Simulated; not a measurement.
All-electron atom: Es II in [Rn] 5f12 (not the ground configuration). Calculated with a radial shooting solver on a logarithmic mesh with Libxc functionals: scalar-relativistic Kohn-Sham, r2SCAN, spin-unpolarised, spherical densities, finite nucleus; meta-GGA in the generalised Kohn-Sham scheme; Fermi nuclear charge, rms radius 5.85 fm (estimated from 0.836 A^(1/3) + 0.57 fm).

Unscreened Slater integrals over Kohn-Sham orbitals (hartree).

integral      value
F0(5f,5f)   0.76501
F2(5f,5f)   0.36712
F4(5f,5f)   0.23652
F6(5f,5f)   0.17266
F0(5f,6p)   0.60920
F2(5f,6p)   0.26303
G2(5f,6p)   0.17734
G4(5f,6p)   0.12831
F0(5f,6s)   0.71726
G3(5f,6s)   0.22081
F0(5f,5d)   0.91811
F2(5f,5d)   0.42717
F4(5f,5d)   0.27418
G1(5f,5d)   0.50718
G3(5f,5d)   0.31285
G5(5f,5d)   0.22315
F0(6p,6p)   0.54305
F2(6p,6p)   0.29461
F0(6p,6s)   0.60202
G1(6p,6s)   0.36374
F0(6p,5d)   0.67074
F2(6p,5d)   0.21077
G1(6p,5d)  0.058246
G3(6p,5d)  0.055694
F0(6s,6s)   0.69470
F0(6s,5d)   0.82280
G2(6s,5d)   0.13737
F0(5d,5d)    1.1829
F2(5d,5d)   0.62531
F4(5d,5d)   0.42661

Derived for the open shells (J is the average intra-shell exchange parameter used in DFT+U). 5f: F4/F2 = 0.644, F6/F2 = 0.470, J = (286 F2 + 195 F4 + 250 F6)/6435 = 0.03019 hartree.

The run behind this took 0.19 s of wall time on one thread (processor not recorded).
